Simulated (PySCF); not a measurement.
Input for PySCF:
```python
from pyscf import gto, scf, dft

mol = gto.Mole()
mol.atom = '''
    C    -0.82926873    1.27513484    1.28681888
    C    -0.69867507   -0.02825079    0.37936597
    C    -0.88944001   -1.22898710    1.26641378
    C    -1.84261437    0.04409939   -0.68994539
    As    1.02935713   -0.07279385   -0.55212517
    H    -1.81003281    1.30636796    1.75519475
    H    -0.70480636    2.15625179    0.62919591
    H    -0.02354476    1.25079688    1.97999158
    H    -0.79956817   -2.09167265    0.66240887
    H    -1.79636822   -1.21420758    1.79046784
    H    -0.10127383   -1.29145400    1.96712534
    H    -1.76434505   -0.85115966   -1.27370526
    H    -1.77316412    0.91409367   -1.32199973
    H    -2.84809342    0.03137535   -0.15825029
    H     1.05497153    1.35501050   -1.03416769
    H     1.84441531    0.26837655    0.60099130
'''
mol.basis = 'sto-3g'
mol.verbose = 4
mol.build()

mf = dft.RKS(mol)
mf.xc = 'tpss'
mf.kernel()
g = mf.nuc_grad_method()
grad = g.kernel()
```

### Question
Predict the number of basis functions from TPSS/STO-3G, gradient (PySCF).

### Answer
49

### Question
Estimate the HOMO energy that TPSS/STO-3G, gradient returns for this input.

### Answer
-3.54 eV

### Question
Predict the Mulliken (on the basis functions themselves) charges in atom order from TPSS/STO-3G, gradient.

### Answer
C1 -0.21, C2 -0.08, C3 -0.24, C4 -0.21, As5 0.28, H6 0.07, H7 0.06, H8 0.07, H9 0.08, H10 0.08, H11 0.07, H12 0.07, H13 0.07, H14 0.06, H15 -0.08, H16 -0.09

### Question
What HOMO-LUMO gap does TPSS/STO-3G, gradient give?

### Answer
8.72 eV

### Question
What total energy does TPSS/STO-3G, gradient give?

### Answer
-2367.7726 Eh

### Question
Predict the dipole moment from TPSS/STO-3G, gradient.

### Answer
0.91 D

### Question
Roughly what does it cost on one core?

### Answer
about 10 core-seconds (a rough figure).
